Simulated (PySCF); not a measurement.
An unknown is described by computed data only.

Elements present: C, H, O and Si. Monoisotopic mass: 102.0137 u.

| Property | Result |
| --- | --- |
| Triplet | lowest triplet excitation (Tamm–Dancoff): 3.21 eV [TDA B3LYP/def2-SVPD] |
| UV, strongest line | among the 10 lowest singlet transitions: S2 at 5.17 eV (240 nm, f = 0.401) [TDDFT B3LYP/def2-SVPD] |
| 13C NMR | chemical shifts (computed TMS as zero) by class: 181.8 (1 C), 160.6 (1 C), 110.9 (1 C) ppm [GIAO KT2/pcSseg-2] |
| Valence photoelectron | vertical ionisation energy: 9.37 eV [ΔSCF B3LYP/def2-SVPD] |
| Rotational structure | rotational constants A, B, C: 11.362, 1.093, 1.010 GHz [PBE0-D3(BJ)/def2-SVP] |
| Dipole | 3.56 D [B3LYP/def2-SVPD] |
| NMR, other nuclei | isotropic shieldings of nuclei other than C and H, by class: -227 (1 O), 191 (1 O), 371 (1 Si) ppm [GIAO KT2/pcSseg-2] |

The electronic properties come from PySCF, for the isolated species, density fitting. Levels stand in brackets. Geometry: PBE0-D3(BJ)/def2-SVP, one conformer, isolated molecule. NMR values are class means; diastereotopic atoms form classes of their own.

Q: Which formula fits the mass and the elements?

A: C3H6O2Si (calculated 102.0137). No other formula that holds each of these elements comes within 0.0003 u with a fitting electron parity and a possible valence count.

Q: What is the compound? Reason from the data.

A: Numbering: `[O:1]=[CH:2]/[CH:3]=[CH:4]/[O:5][SiH3:6]`. Its formula, C3H6O2Si, gives 2 degrees of unsaturation: 0 rings and 2 π bonds in the structure found. 3 carbons fall into 3 classes; from least to most shielded: aldehyde carbon [C2] (181.8 ppm), vinylic carbon bearing oxygen [C4] (160.6 ppm), alkene CH carbon [C3] (110.9 ppm). The other shieldings belong to: -227 ppm, aldehyde oxygen [O1]; 191 ppm, silyl ether oxygen [O5]; 371 ppm, oxygen-bound silicon [Si6]. By its constants the optimised geometry is an asymmetric top. Structure: `O=C/C=C/O[SiH3]`. Computed isomers that give other values at the same levels: `C=C[SiH2]C(=O)O` (rotational constant A: 6.373 GHz; this holds for the one conformer computed); `CC1=CO[Si@H]1O` (rotational constant A: 4.808 GHz; this holds for the one conformer computed); `C#C[Si@H](O)OC` (rotational constant A: 3.161 GHz; this holds for the one conformer computed). The assignments are read from this structure; whether some other isomer fits the data as well wasn't checked.

The values belong to the conformer `[O:1]=[CH:2]/[CH:3]=[CH:4]/[O:5][SiH3:6]`: O1–C2–C3–C4 0°, C3–C4–O5–Si6 170°.

Wall times with 12 atoms in the input: KT2/pcSseg-2 NMR shielding, 52 s; PBE0-D3(BJ)/def2-SVP geometry optimisation (4 runs), 46 to 91 s each; TDDFT B3LYP/def2-SVPD, 99 s. They ran on one thread of various Arm Neoverse processors. This isn't a like-for-like benchmark. The hosts were shared with other jobs.
